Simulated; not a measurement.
Gas-phase electronic energies from the program, PBE0-D4/def2-TZVP geometries. CCSD(T)/CBS adds triple-zeta CCSD(T) − MP2 to the extrapolated MP2 energy (def2 sets, frozen cores). DFT in def2-TZVPP. Elements past krypton have def2 core potentials. For Ge, Sn outer-core shells are correlated without core-valence functions, which leaves a few kJ/mol of doubt a bond. Scalar relativity is left out up to krypton.

`[CH3][GeH]([CH3])[C]#N` + `C#[C][SnH2][F]` → `[CH3][GeH2][C]#N` + `C#[C][SnH]([CH3])[F]`  (redistribution)

```csv
level,ΔE (kcal/mol)
r2SCAN0-D4,0.2
RPA@PBE/def2-TZVPP,0.2
```

(1) What does CCSD(T)/CBS give? (Best estimate.)

(2) What do rigid-rotor, harmonic-oscillator terms from PBE0-D4/def2-TZVP frequencies (298.15 K, 1 bar) make of the CCSD(T)/CBS value? (Best estimate.)

Largest T1 diagnostic among the species: 0.014.

## Answers

(1) The calculation gave: -1.2 kcal/mol. The listed levels differ from it by 1.4, 1.4 kcal/mol.

(2) Computed: ΔZPE = +0.2 kcal/mol, ΔH = -0.9 kcal/mol, ΔS = 8 J/(mol·K), ΔG = -1.4 kcal/mol.

At CCSD(T), def2-SVP lies +1.4 kcal/mol from the extrapolated value and def2-TZVPP +1.3 kcal/mol. From BLYP to BHLYP (50 % exact exchange), in def2-TZVPP and without D4, ΔE moves by +0.8 kcal/mol. Leaving LDA and LC-ωPBE aside and taking each functional with its dispersion term where it has one, the values, not all of them listed here, spread over 1.2 kcal/mol, from BLYP-D4 to B97M-V.

CCSD(T)/CBS has its own doubt, a few kJ/mol and more with outer-core shells, so smaller differences from it don't rank the levels.

Wall-clock times of runs on species here (7 to 12 atoms): BLYP-D4/def2-TZVPP single point (4 runs), 1.6 to 3.8 s each; PBE0-D4/def2-TZVPP single point (4 runs), 2.3 to 4.7 s each; B97M-V/def2-TZVPP single point (4 runs), 6 to 17 s each; CCSD(T)/def2-SVP single point (4 runs), 6.5 to 13 s each; CCSD(T)/def2-TZVPP single point (4 runs), 1.8 to 5.4 min each; PBE0-D4/def2-TZVP vibrational analysis (4 runs), 2.1 to 4.5 min each. They ran on 2 to 4 threads (processor not recorded). The program was a development build.
